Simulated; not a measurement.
Reactions of `CC1(F)[SiH2]S1`.

Gas-phase electronic energies from the program, PBE0-D4/def2-TZVP geometries. CCSD(T)/CBS is the MP2 limit (def2-TZVPP, def2-QZVPP) plus CCSD(T) − MP2 in def2-TZVPP, frozen cores. This one scheme is used for every species. Triplets are unrestricted, without spin–orbit coupling. def2 core potentials past Kr. For Ta outer-core shells are correlated without core-valence functions, which leaves a few kJ/mol of doubt a bond. One conformer a species, not always the lowest.

Problem. Order these by ΔE at CCSD(T)/CBS, lowest first. (Best estimate.)
A. `CC1(F)[SiH2]S1` → `C=C(F)S[SiH3]`
B. `CC1(F)[SiH2]S1` + H₂O → `OC1(F)[SiH2]S1` + CH₄
C. `CC1(F)[SiH2]S1` → `FC1[SiH2]S1` + `[CH2]` (triplet)
D. `CC1(F)[SiH2]S1` → `F[Si]1(S)CC1`
E. `CC1(F)[SiH2]S1` + `[OH][Ta]([OH])([OH])([F])[F]` → `C[O][Ta]([OH])([OH])([F])[F]` + `FC1[SiH2]S1`
F. `CC1(F)[SiH2]S1` + `OCC=S` → `COCC=S` + `FC1[SiH2]S1`
G. `CC1(F)[SiH2]S1` + H₂ → `FC1[SiH2]S1` + CH₄
H. `CC1(F)[SiH2]S1` + H₂ → `CC1[SiH2]S1` + H–F

Solution. D (-2.00 eV), H (-1.12 eV), G (-0.49 eV), A (+0.19 eV), B (+0.31 eV), E (+0.59 eV), F (+0.78 eV), C (+4.72 eV).

Largest T1 diagnostic: 0.018, for `[OH][Ta]([OH])([OH])([F])[F]`.

Wall times of runs on species here (2 to 11 atoms): CCSD(T)/def2-QZVPP single point (5 runs), 0.15 to 5.5 s each on 2 threads; PBE0-D4/def2-TZVP vibrational analysis (11 runs), 0.15 s to 3.2 min each on 2 to 4 threads. They ran on AMD EPYC 7R13 or Arm Neoverse V1 (where recorded). Some hosts were shared, so the times are rough. The program was a development build.
